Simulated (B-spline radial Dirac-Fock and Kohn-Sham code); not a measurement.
# EELS cross sections of the Rn O4 edge

System: neutral radon, 1s2 2s2 2p6 3s2 3p6 3d10 4s2 4p6 4d10 4f14 5s2 5p6 5d10 6s2 6p6. These are calculated numbers from a radial B-spline solver; the model is the first Born approximation with generalised oscillator strengths from a Dirac-Hartree-Slater potential (longitudinal and transverse terms; continuum final states only, so no white lines or fine structure). The edge is taken at 55.86 eV (orbital energy of the model).

Edge shape dσ/dE in barn per eV:

```
E − edge (eV)  120 kV, 5 mrad  200 kV, 50 mrad  300 kV, 20 mrad
            1             916             1070              884
            3            1630             1750             1460
            6            5380             5310             4450
           10           19600            19100            16100
           15           12900            13100            10900
           20            6900             7240             6060
           30            3010             3420             2860
           40            1540             1940             1610
           50             839             1210              993
           65             377              690              560
           80             188              454              361
          100            81.4              285              220
          125            32.1              172              126
          150            14.8              111             76.0
          200            5.72             56.1             31.9
          250            3.88             35.4             16.5
          300            3.11             25.5             10.2
```

For the first setting the maximum lies 10 eV above the edge. The intensity 300 eV above the edge is 0.016 % of the maximum.
